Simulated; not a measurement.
Values are calculated unless marked as measured or tabulated.
The nuclear charge of the radon ion Rn+ is varied continuously with 85 electrons held in [Hg] 6p5. Level of theory: non-relativistic Kohn-Sham, r2SCAN, spin-polarised, spherical densities, point nucleus; open shells are filled with parallel spins first (spin-orbit coupling, left out, can overturn this in heavy ions); meta-GGA in the generalised Kohn-Sham scheme; relativity is left out, which matters for an element this heavy (a radial shooting solver on a logarithmic mesh with Libxc functionals). By the Hellmann-Feynman theorem dE/dZ = E(electron-nucleus)/Z, the electronic potential at the nucleus.

| Z | E (hartree) | E(electron-nucleus)/Z (hartree) | HOMO | e(HOMO) (eV) | <r> HOMO (bohr) |
|---|---|---|---|---|---|
| 85.5 | -21569.9202 | -599.486 | 6p | -11.006 | 2.536 |
| 85.6 | -21629.9145 | -600.399 | 6p | -11.926 | 2.509 |
| 85.7 | -21690.0000 | -601.311 | 6p | -12.862 | 2.482 |
| 85.8 | -21750.1767 | -602.223 | 6p | -13.813 | 2.457 |
| 85.9 | -21810.4445 | -603.134 | 6p | -14.780 | 2.433 |
| 86 | -21870.8035 | -604.046 | 6p | -15.761 | 2.409 |
| 86.1 | -21931.2536 | -604.957 | 6p | -16.757 | 2.386 |
| 86.2 | -21991.7948 | -605.867 | 6p | -17.768 | 2.364 |
| 86.3 | -22052.4271 | -606.778 | 6p | -18.793 | 2.343 |
| 86.4 | -22113.1504 | -607.688 | 6p | -19.832 | 2.322 |
| 86.5 | -22173.9646 | -608.598 | 6p | -20.885 | 2.302 |
| 86.6 | -22234.8699 | -609.507 | 6p | -21.952 | 2.282 |
| 86.7 | -22295.8660 | -610.416 | 6p | -23.032 | 2.263 |
| 86.8 | -22356.9531 | -611.326 | 6p | -24.125 | 2.245 |
| 86.9 | -22418.1311 | -612.234 | 6p | -25.232 | 2.227 |
| 87 | -22479.4000 | -613.143 | 6p | -26.351 | 2.209 |

The central difference of E at Z = 86 is -604.046 hartree, to compare with the third column; the second derivative is -9.11 hartree.

Timing: 16 timed runs behind this took 0.28 to 0.3 s of wall time each (median 0.28 s), on one thread (processor not recorded).
